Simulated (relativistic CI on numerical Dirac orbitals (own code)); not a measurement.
Mc¹¹¹⁺: sensitivity of the levels to the model

Base calculation: Dirac-Coulomb-Breit CI, separate exchange-only KLI orbitals for each configuration, a model potential for QED, unscaled Slater integrals.

Configurations in the expansion (outside the closed core 1s2): 2s², 2s2p, 2p², 2p3s, 2s3s, 2p3p, 2s3p, 2s3d, 2s4s, 2s4p, 2s4d, 2s4f, 2s5s, 2s5p, 3s², 2s5d, 2s5f, 2s5g, 3s3p, 3p². Levels of other configurations are missing.

The lowest level and the first level of each name with at least 55 % of one term (blank where a level has no safe partner in the second run):

```
    Level  Base (eV)  Shift (eV)
  2s² ¹S0        0.0         0.0
2s2p ³P°0      240.3       +69.9
2s2p ³P°1      276.0       +69.9
  2p² ³P0      768.3      +140.2
2s2p ³P°2    13693.6       +85.2
2s2p ¹P°1    13872.2       +85.3
  2p² ³P1    14094.8      +158.8
  2p² ¹D2    14101.0      +158.8
  2p² ³P2    27624.8      +174.4
  2p² ¹S0    27755.9      +174.5
 2s3s ³S1    34318.3       +82.3
 2s3s ¹S0    34407.7       +83.6
2s3p ³P°1    34428.1      +106.0
2s3p ³P°0    34443.7      +104.9
```

At this charge energies of transitions that change n are usually good to better than 1 %, and those within a shell (Δn = 0) to a few per cent.

One thing was changed in a second run, which moved the levels as shown. Which?
A. configuration mixing switched off
B. valence Slater integrals scaled by 0.9
C. only the first 3 configurations
D. Breit term removed
E. QED terms removed

E. QED terms removed. QED shifts follow the density of s (and p1/2) electrons at the nucleus, so configurations move by their count of such electrons; where none moves, the smaller shifts of p3/2 electrons and of j = l + 1/2 against j = l − 1/2 set the pattern.

LS names give the leading component of a level, which can be under half, so a name can repeat, a term be missing and a line seem to break the LS rules.

Time and hardware: of two timed runs behind this, the shorter needed 0.49 s of wall time and the longer 2.3 s, on one thread (processor not recorded).
